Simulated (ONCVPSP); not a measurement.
## Transferability test, ONCV potential for Lr

* Element: lawrencium (Lr)
* Generator: ONCVPSP 4.0.1
* Type: optimised norm-conserving Vanderbilt (ONCV)
* Functional: PBE
* Relativity: fully relativistic
* Frozen core: [Xe] 4f14 5d10
* Valence charge: 25
* Reference configuration: 5f14 6s2 6p6 7s1.75 7p1.25
* Partial waves: 6s+7s: rc 2.05 bohr, ncon 4, nbas 8, qcut 6.2 1/bohr, 2 projectors; 6p+7p: rc 2.65 bohr, ncon 4, nbas 8, qcut 4.5 1/bohr, 2 projectors; d scattering state at 0.44 Ha: rc 2.80 bohr, ncon 3, nbas 6, qcut 3.8 1/bohr, 1 projector; 5f: rc 1.35 bohr, ncon 4, nbas 8, qcut 14 1/bohr, 3 projectors, debl 3.8 Ha
* Local potential: polynomial inside 1.00 bohr (lpopt 5, dvloc0 3 Ha)
* Core correction: Teter function, fcfact 3.5, rcfact 1.6

Open shells are filled in proportion to 2j + 1.

In the d channel the program set the typed energies aside and used -0.107 Ha (j = l + 1/2; the other j can differ).

Energies are relative to the spin-unpolarised reference configuration 5f14 6s2 6p6 7s1.75 7p1.25; without spin polarisation the order of configurations can differ from experiment.

Problem. Give the all-electron excitation energy and the error of the potential for: 5f14 6s2 6p6 7s2 7p1; 5f14 6s2 6p6 7s2 7p0; 5f14 6s2 6p6 7s1 7p0; 5f14 6s2 6p6 7s1 7p1.

Solution.

```csv
valence configuration,charge,ΔE all-electron (eV),error AE − PS (meV)
5f14 6s2 6p6 7s2 7p1,0,-1.141,-0.1
5f14 6s2 6p6 7s2 7p0,+1,2.867,-0.3
5f14 6s2 6p6 7s1 7p0,+2,17.686,+0.1
5f14 6s2 6p6 7s1 7p1,+1,8.319,-0.1
```

Note: ghosts flagged at negative energy: s at -205.9 eV, p3/2 at -47.9 eV, p1/2 at -1358.9 eV; GHOST(+) flagged for d5/2 at 19.8 eV, d3/2 at 36.8 eV. A true bound ghost makes a file unfit for plane-wave use.

Cost: the ONCVPSP run behind this needed 14 s on one thread (processor not recorded). The command was `oncvpspr.x < Lr.dat > Lr.out`.
